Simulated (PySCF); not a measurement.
What does the PBE0-D3(BJ)/def2-SVP structure of `[SiH3]O[SiH2]O[SiH2]n1ccnc1` look like in three dimensions?

Z-matrix in Å and degrees, rows numbered from 1:
```
Si
O   1  1.6589
Si  2  1.6325  1  168.78
O   3  1.6606  2  110.53  1    -0.86
Si  4  1.6395  3  150.12  2     3.34
N   5  1.7745  4  109.40  3   -24.00
C   6  1.3837  5  127.24  4   -54.54
C   7  1.3721  6  106.09  5  -179.77
N   8  1.3687  7  110.40  6     0.01
C   9  1.3057  8  105.37  7    -0.09
H   1  1.4904  2  109.57  3    97.92
H   1  1.4930  2  107.92  3  -143.53
H   1  1.4888  2  109.90  3   -24.25
H   3  1.4861  2  109.76  1   117.87
H   3  1.4862  2  109.65  1  -118.97
H   5  1.4854  4  112.74  3    91.98
H   5  1.4836  4  108.22  3  -143.10
H   7  1.0881  6  122.17  5     0.05
H   8  1.0895  7  127.76  6  -179.81
H  10  1.0909  6  121.65  5    -0.51
```

O2 (siloxane oxygen) is bent (angle 168.8°). The 5-membered ring N6–C7–C8–N9–C10 has internal angles of 105.3° to 112.8°; it is planar, 0.00 Å rms from its mean plane, widest ring torsion 0°. The C–N distances run from 1.306 Å (N9–C10, aromatic) to 1.384 Å (N6–C7, aromatic), a spread of 0.078 Å. N6 (pyrrole-type nitrogen) is planar (angles 127.4°, 127.2° and 105.3°, sum 360.0°, 0.00 Å off the plane of its three neighbours).

Theory: PySCF, PBE0-D3(BJ)/def2-SVP geometry optimisation, gas phase.

Point group: C1 (no symmetry element, even within 0.4 Å). No PBE0-D3(BJ)/def2-SVP frequencies stand behind this structure, so it isn't proved a minimum. One conformer, not necessarily the lowest (O2–Si3–O4–Si5 3°, Si3–O4–Si5–N6 -24°, O4–Si5–N6–C7 -55°).

Cost: the PBE0-D3(BJ)/def2-SVP geometry optimisation behind this (20 atoms in its input) took 8.2 min (wall time) on one thread (processor not recorded).
